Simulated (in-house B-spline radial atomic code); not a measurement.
Orbital energies and mean radii along the 49-electron series, configuration [Kr] 4d10 4f3. The effective charge is n√(-2ε), a non-relativistic measure. Computed with an all-electron radial atomic-structure program (B-spline basis): Dirac-Hartree-Fock, average of the configuration, finite nuclei.

For ions that NIST doesn't list, the configuration is carried over from the isoelectronic series.

```csv
ion,Z,energy of 4d3/2 (Eh),mean radius of 4d3/2 (bohr),energy of 4d5/2 (Eh),mean radius of 4d5/2 (bohr),energy of 3d5/2 (Eh),mean radius of 3d5/2 (bohr),effective charge of 4d3/2
Th41+,90,-82.118,0.33142,-80.38,0.33951,-185.99,0.14298,51.262
Pa42+,91,?,?,?,?,?,?,?
U43+,92,-89.004,0.32027,-87.048,0.32843,-199.05,0.13912,53.368
Np44+,93,-92.551,0.31496,-90.478,0.32316,-205.75,0.13727,54.421
Pu45+,94,-96.166,0.30981,-93.972,0.31805,-212.55,0.13547,55.474
Am46+,95,?,?,?,?,?,?,?
Cm47+,96,-103.6,0.29999,-101.15,0.3083,-226.49,0.13199,57.579
Bk48+,97,-107.43,0.29529,-104.84,0.30365,-233.63,0.13032,58.632
Cf49+,98,-111.32,0.29073,-108.59,0.29913,-240.87,0.12869,59.685
Es50+,99,-115.28,0.2863,-112.4,0.29475,-248.23,0.12709,60.738
Fm51+,100,-119.32,0.28199,-116.28,0.29048,-255.69,0.12554,61.791
Md52+,101,-123.42,0.27781,-120.22,0.28634,-263.27,0.12402,62.845
No53+,102,-127.6,0.27373,-124.23,0.28232,-270.95,0.12254,63.899
Lr54+,103,-131.84,0.26977,-128.3,0.2784,-278.74,0.12109,64.953
Rf55+,104,-136.16,0.26591,-132.43,0.27459,-286.65,0.11967,66.008
Db56+,105,-140.54,0.26215,-136.63,0.27088,-294.66,0.11828,67.063
Sg57+,106,-145,0.25849,-140.89,0.26727,-302.78,0.11693,68.118
Bh58+,107,-149.53,0.25492,-145.22,0.26375,-311.01,0.11561,69.174
Hs59+,108,-154.13,0.25143,-149.61,0.26032,-319.35,0.11431,70.23
Mt60+,109,?,?,?,?,?,?,?
Ds61+,110,-163.56,0.24472,-158.59,0.25371,-336.36,0.1118,72.345
Rg62+,111,-168.37,0.24149,-163.17,0.25053,-345.03,0.11058,73.403
```

(1) Fill in the row of Pa42+.

(2) Fill in the row of Am46+.

(3) Fill in the row of Mt60+.

(4) How does the screening of 4d3/2 change?

Answers

(1) energy of 4d3/2 (Eh): -85.527; mean radius of 4d3/2 (bohr): 0.32575; energy of 4d5/2 (Eh): -83.682; mean radius of 4d5/2 (bohr): 0.33388; energy of 3d5/2 (Eh): -192.47; mean radius of 3d5/2 (bohr): 0.14102; effective charge of 4d3/2: 52.315.

(2) energy of 4d3/2 (Eh): -99.851; mean radius of 4d3/2 (bohr): 0.30483; energy of 4d5/2 (Eh): -97.53; mean radius of 4d5/2 (bohr): 0.3131; energy of 3d5/2 (Eh): -219.47; mean radius of 3d5/2 (bohr): 0.13371; effective charge of 4d3/2: 56.526.

(3) energy of 4d3/2 (Eh): -158.81; mean radius of 4d3/2 (bohr): 0.24804; energy of 4d5/2 (Eh): -154.07; mean radius of 4d5/2 (bohr): 0.25697; energy of 3d5/2 (Eh): -327.8; mean radius of 3d5/2 (bohr): 0.11304; effective charge of 4d3/2: 71.287.

(4) Z less the effective charge goes from 38.74 at Z = 90 to 37.60 at Z = 111; as the effective charge is taken from the energy by the non-relativistic formula, relativistic binding enters this too.

Timing: 22 timed runs behind this took 0.62 to 2.5 s of wall time each (median 0.86 s), on one thread (processor not recorded).
